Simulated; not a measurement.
Question: Method: non-relativistic Kohn-Sham, LB94 model potential, spin-unpolarised, spherical densities, point nucleus; computed with a radial shooting solver on a logarithmic mesh with Libxc functionals. Response by self-consistent Sternheimer equations with the Hartree and adiabatic LDA kernel. For heavy and open-shell atoms this level of theory can miss by tens of per cent. Rank Zr, Eu, Se, At, Rb, Be+ (NIST ground configurations) by static dipole polarisability, largest first.

Answer: Rb 167.3, Eu 163.4, Zr 98.35, At 38.52, Se 24.88, Be+ 19.93 bohr^3.

Run times: 6 timed runs behind this took 0.08 to 0.92 s of wall time each (median 0.51 s), on one thread (processor not recorded).
